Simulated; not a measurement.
Species: the germanium ion Ge29+. Configuration: [He] 2s0.75 3d0.25 (fractional occupations, a model configuration). Calculated with a radial shooting solver on a logarithmic mesh with Libxc functionals: Dirac Kohn-Sham, B86b exchange with PBE correlation, spin-unpolarised, spherical densities, finite nucleus; open shells are shared between the two j in proportion to 2j + 1; Fermi nuclear charge, rms radius 4.0742 fm.

Normalised radial functions P(r) = r R(r) (large component), r in bohr:

| r | 2s1/2 |
|---|---|
| 0.004485 | 0.5112 |
| 0.005566 | 0.6079 |
| 0.006853 | 0.7120 |
| 0.008437 | 0.8249 |
| 0.01039 | 0.9425 |
| 0.01289 | 1.0621 |
| 0.01587 | 1.1634 |
| 0.01954 | 1.2351 |
| 0.02406 | 1.2557 |
| 0.02986 | 1.1949 |
| 0.03677 | 1.0277 |
| 0.04527 | 0.7275 |
| 0.05574 | 0.2807 |
| 0.06917 | -0.3264 |
| 0.08517 | -0.9979 |
| 0.1049 | -1.6584 |
| 0.1291 | -2.1773 |
| 0.1602 | -2.4253 |
| 0.1973 | -2.3046 |
| 0.2429 | -1.8659 |
| 0.2991 | -1.2610 |
| 0.3712 | -0.6705 |
| 0.457 | -0.2814 |
| 0.5626 | -0.0867 |
| 0.6927 | -0.0183 |
| 0.8597 | -0.0022 |
| 1.059 | -0.0002 |

2s1/2: eigenvalue -3146.1 eV, 1 radial node at r = 0.0619 bohr, <r> = 0.191 bohr, 90 % of the charge inside 0.292 bohr.

Run time: the calculation behind this needed 0.05 s (wall time) on one thread (processor not recorded).
